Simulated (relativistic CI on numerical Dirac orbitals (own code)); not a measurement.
Radial Dirac CI calculation of Pd3+: levels, rates and radial parameters.

Command:

```sh
python run_levels.py task.json out
```

Input:

```
atom Pd  Z=46  charge=3  electrons=43
nucleus A=106  rms_radius_fm=4.5318
hamiltonian dirac-coulomb  breit=on  qed=on  c_scale=1
orbitals kli  potential=per-configuration
slater_scale 0.85
correlation p86
mixing on
configurations
  [Kr] 4d7
  [Kr] 4d6 5s
  [Kr] 4d6 5p
  [Kr] 4d6 4f
  [Kr] 4d5 5s2
  [Kr] 4d6 5d
  [Kr] 4d6 6s
  [Kr] 4d5 4f2
  [Ar] 3d10 4s2 4p5 4d8
  [Kr] 4d6 6p
  [Kr] 4d5 5s 5p
  [Kr] 4d6 6d
  [Kr] 4d6 7s
  [Kr] 4d6 5f
  [Kr] 4d6 7p
  [Kr] 4d6 5g
  [Kr] 4d6 7d
  [Kr] 4d5 5p2
  [Kr] 4d5 5s 5d
  [Ar] 3d10 4s2 4p4 4d9
  [Kr] 4d5 4f 5s
  [Ar] 3d10 4s2 4p5 4d7 4f
  [Kr] 4d5 5p 5d
end
```

Hardware: one thread of Neoverse-V2, on a shared host. Rates were computed among at most 200 levels.

Question: How large is the problem, and how long does it take?

Answer: 10552 determinants at the lowest M give 10552 levels; 230 SCF iterations in all; about 15 s of CPU and 0.52 GiB at the peak.
